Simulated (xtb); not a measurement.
xtb input (GFN-FF):

```bash
xtb mol.xyz --gfnff --opt tight --chrg 0 --uhf 1
```
mol.xyz:
```
3

C     -0.00000000    -0.00000000    -1.23960541
N      0.00000000     0.00000000     0.00000000
C      0.00000000     0.00000000     1.23960541
```

Output:

```
           -------------------------------------------------
          |                Calculation Setup                |
           -------------------------------------------------

          ==================== Thresholds ====================
          CN  :   150.00000
          rep :   500.00000
          disp:  2500.00000
          HB1 :   250.00000
          HB2 :   450.00000

          Pauling EN used:
          Z : 6  EN :  2.55
          Z : 7  EN :  3.04
          electric field strengths (au): 0.000

           -------------------------------------------------
          |           Force Field Initialization            |
           -------------------------------------------------

          distances ...
          ----------------------------------------
          generating topology and atomic info file ...
          pair mat ...
          computing topology distances matrix with Floyd-Warshall algo ...
          making topology EEQ charges ...
          #fragments for EEQ constrain: 1
          ----------------------------------------
          generating topology and atomic info file ...
          pair mat ...
          computing topology distances matrix with Floyd-Warshall algo ...
          making topology EEQ charges ...
          #fragments for EEQ constrain: 1
          rings ...
          # BATM   0
          # H in HB   0
          doing iterative Hueckel for 1 subsystem(s) ...

  atom   neighbors  erfCN metchar sp-hybrid imet pi  qest     coordinates
    1  C       1    0.98   0.00         1    0    1   0.063   -0.000000   -0.000000   -2.342515
    2  N       2    1.93   0.00         1    0    1  -0.127    0.000000    0.000000    0.000000
    3  C       1    0.98   0.00         1    0    1   0.063    0.000000    0.000000    2.342515

          #atoms :   3
          #bonds :   2
          #angl  :   1
          #tors  :   0
          #nmol  :   1
          #optfrag :   1
           -------------------------------------------------
          |                   G F N - F F                   |
          |          A general generic force-field          |
          |                  Version 1.0.3                  |
           -------------------------------------------------
          Number of HB bonds (bound hydrogen)     0
          Number of HB bonds (unbound hydrogen)   0
          Number of XB bonds                      0

 E+G (total)                   0 d,  0 h,  0 min,  0.000 sec
 distance/D3 list               ...        0 min,  0.000 sec (  1.427%)
 non bonded repulsion           ...        0 min,  0.000 sec ( 25.140%)
 dCN                            ...        0 min,  0.000 sec (  3.401%)
 EEQ energy and q               ...        0 min,  0.000 sec ( 15.091%)
 D3                             ...        0 min,  0.000 sec ( 15.186%)
 EEQ gradient                   ...        0 min,  0.000 sec (  5.125%)
 bonds                          ...        0 min,  0.000 sec (  6.897%)
 bend and torsion               ...        0 min,  0.000 sec (  4.197%)
 bonded ATM                     ...        0 min,  0.000 sec (  0.476%)
 HB/XB (incl list setup)        ...        0 min,  0.000 sec ( 14.258%)

         :::::::::::::::::::::::::::::::::::::::::::::::::::::
         ::                     SUMMARY                     ::
         :::::::::::::::::::::::::::::::::::::::::::::::::::::
         :: total energy              -0.769427310085 Eh    ::
         :: gradient norm              0.092222262970 Eh/a0 ::
         ::.................................................::
         :: bond energy               -0.795201273249 Eh    ::
         :: angle energy               0.000000000000 Eh    ::
         :: torsion energy             0.000000000000 Eh    ::
         :: repulsion energy           0.033494466600 Eh    ::
         :: electrostat energy        -0.007013248932 Eh    ::
         :: dispersion energy         -0.000707254504 Eh    ::
         :: HB energy                  0.000000000000 Eh    ::
         :: XB energy                  0.000000000000 Eh    ::
         :: bonded atm energy          0.000000000000 Eh    ::
         :: external energy            0.000000000000 Eh    ::
         :: add. restraining           0.000000000000 Eh    ::
         :: total charge              -0.000000000000 e     ::
         :::::::::::::::::::::::::::::::::::::::::::::::::::::

      -----------------------------------------------------------
     |                   =====================                   |
     |                        A N C O P T                        |
     |                   =====================                   |
     |               Approximate Normal Coordinate               |
     |                Rational Function Optimizer                |
      -----------------------------------------------------------
      -----------------------------------------------------------
     |                   =====================                   |
     |                        A N C O P T                        |
     |                   =====================                   |
     |               Approximate Normal Coordinate               |
     |                Rational Function Optimizer                |
      -----------------------------------------------------------

          ...................................................
          :                      SETUP                      :
          :.................................................:
          :   optimization level             tight          :
          :   max. optcycles                   200          :
          :   ANC micro-cycles                  20          :
          :   degrees of freedom                 4          :
          :.................................................:
          :   RF solver                   davidson          :
          :   write xtbopt.log                true          :
          :   linear (good luck)              true          :
          :   energy convergence         0.1000000E-05 Eh   :
          :   grad. convergence          0.8000000E-03 Eh/α :
          :   maxmium RF displ.          1.0000000          :
          :   Hlow (freq-cutoff)         0.1000000E-01      :
          :   Hmax (freq-cutoff)         5.0000000          :
          :   S6 in model hess.         20.0000000          :
          ...................................................

generating ANC from exact Hessian ...
Using GFN-FF Lindh-Hessian
 Shifting diagonal of input Hessian by    0.0000000000000000
 Lowest  eigenvalues of input Hessian
    0.000000    0.000000    0.000000    0.000000    0.000000    0.971764
    1.529902    1.529902    2.915204
 Highest eigenvalues
    0.000000    0.000000    0.971764    1.529902    1.529902    2.915204

........................................................................
.............................. CYCLE    1 ..............................
........................................................................
     iter. time                 ...        0 min,  0.000 sec
 * total energy  :    -0.7694273 Eh     change        0.0000000E+00 Eh
   gradient norm :     0.0922223 Eh/α   predicted     0.0000000E+00 (   0.00%)
   displ. norm   :     0.0940622 α      lambda       -0.8674634E-02
   maximum displ.:     0.0940622 α      in ANC's #1, #3, #2, ...

........................................................................
.............................. CYCLE    2 ..............................
........................................................................
     iter. time                 ...        0 min,  0.000 sec
 * total energy  :    -0.7745104 Eh     change       -0.5083118E-02 Eh
   gradient norm :     0.0135031 Eh/α   predicted    -0.4375690E-02 ( -13.92%)
   displ. norm   :     0.0161308 α      lambda       -0.2178169E-03
   maximum displ.:     0.0161308 α      in ANC's #1, #3, #2, ...

........................................................................
.............................. CYCLE    3 ..............................
........................................................................
     iter. time                 ...        0 min,  0.000 sec
 * total energy  :    -0.7746079 Eh     change       -0.9745417E-04 Eh
   gradient norm :     0.0015009 Eh/α   predicted    -0.1089366E-03 (  11.78%)
   displ. norm   :     0.0024204 α      lambda       -0.2423373E-05
   maximum displ.:     0.0024204 α      in ANC's #1, #3, #2, ...

........................................................................
.............................. CYCLE    4 ..............................
........................................................................
     iter. time                 ...        0 min,  0.000 sec
 * total energy  :    -0.7746088 Eh     change       -0.8683595E-06 Eh
   gradient norm :     0.0007815 Eh/α   predicted    -0.1210947E-05 (  39.45%)
   displ. norm   :     0.0008288 α      lambda       -0.4329973E-06
   maximum displ.:     0.0008288 α      in ANC's #1, #3, #2, ...

   *** GEOMETRY OPTIMIZATION CONVERGED AFTER 4 ITERATIONS ***

------------------------------------------------------------------------
 total energy gain   :        -0.0051814 Eh       -3.2514 kcal/mol
 total RMSD          :         0.0622225 a0        0.0329 Å
 total power (kW/mol):        -3.4009677 (step)********** (real)
------------------------------------------------------------------------

 ANCopt (total)                0 d,  0 h,  0 min,  0.001 sec
 optimizer setup                ...        0 min,  0.000 sec ( 13.161%)
 model hessian                  ...        0 min,  0.000 sec (  4.104%)
 ANC generation                 ...        0 min,  0.000 sec ( 13.549%)
 coordinate transformation      ...        0 min,  0.000 sec (  4.165%)
 single point calculation       ...        0 min,  0.000 sec ( 11.515%)
 optimization log               ...        0 min,  0.000 sec ( 12.005%)
 hessian update                 ...        0 min,  0.000 sec (  1.004%)
 rational function              ...        0 min,  0.000 sec ( 20.692%)

================
 final structure:
================
3
 xtb: 6.7.1 (edcfbbe)
C           -0.00000000000000       -0.00000000000000       -1.19927853865176
N            0.00000000000000        0.00000000000000        0.00000000000000
C           -0.00000000000000        0.00000000000000        1.19927853865176

 Bond Distances (Angstroems)
 ---------------------------
C1-N2=1.1993         N2-C1=1.1993         N2-C3=1.1993         C3-N2=1.1993
 N  C  Rav=1.1993 sigma=0.0000  Rmin=1.1993  Rmax=1.1993     2

 selected bond angles (degree)
 --------------------
C3-N2-C1=180.00

 selected dihedral angles (degree)
 ---------------------------------

           -------------------------------------------------
          |                Final Singlepoint                |
           -------------------------------------------------
         :::::::::::::::::::::::::::::::::::::::::::::::::::::
         ::                     SUMMARY                     ::
         :::::::::::::::::::::::::::::::::::::::::::::::::::::
         :: total energy              -0.774608750835 Eh    ::
         :: gradient norm              0.000781522688 Eh/a0 ::
         ::.................................................::
         :: bond energy               -0.814298487443 Eh    ::
         :: angle energy               0.000000000000 Eh    ::
         :: torsion energy             0.000000000000 Eh    ::
         :: repulsion energy           0.047902719424 Eh    ::
         :: electrostat energy        -0.007504601445 Eh    ::
         :: dispersion energy         -0.000708381370 Eh    ::
         :: HB energy                  0.000000000000 Eh    ::
         :: XB energy                  0.000000000000 Eh    ::
         :: bonded atm energy          0.000000000000 Eh    ::
         :: external energy            0.000000000000 Eh    ::
         :: add. restraining           0.000000000000 Eh    ::
         :: total charge              -0.000000000000 e     ::
         :::::::::::::::::::::::::::::::::::::::::::::::::::::

           -------------------------------------------------
          |                Property Printout                |
           -------------------------------------------------

molecular dipole:
                 x           y           z       tot (Debye)
 q only:       -0.000       0.000       0.000       0.000
           -------------------------------------------------
          |                Geometry Summary                 |
           -------------------------------------------------

      molecular mass/u    :       38.0281750
   center of mass at/Å    :        0.0000000       0.0000000       0.0000000
  moments of inertia/u·Å² :        0.7860128E-34   0.3454934E+02   0.3454934E+02
rotational constants/cm⁻¹ :        0.2144702E+36   0.4879291E+00   0.4879291E+00

 * 2 selected distances

     #   Z          #   Z                                           value/Å
     1   6 C        2   7 N                                       1.1992786 (max)
     2   7 N        3   6 C                                       1.1992786

 * 1 distinct bonds (by element types)

   Z      Z             #   av. dist./Å        max./Å        min./Å
   6 C    7 N           2     1.1992786     1.1992786     1.1992786

optimized geometry written to: xtbopt.xyz

           -------------------------------------------------
          | TOTAL ENERGY               -0.774608750835 Eh   |
          | GRADIENT NORM               0.000781522688 Eh/α |
           -------------------------------------------------
########################################################################
[WARNING] Runtime exception occurred
-1- gfnff_setup: Could not read topology file.
########################################################################

------------------------------------------------------------------------
------------------------------------------------------------------------
 total:
 SCF:
 ANC optimizer:
Note: The following floating-point exceptions are signalling: IEEE_UNDERFLOW_FLAG IEEE_DENORMAL
normal termination of xtb
```
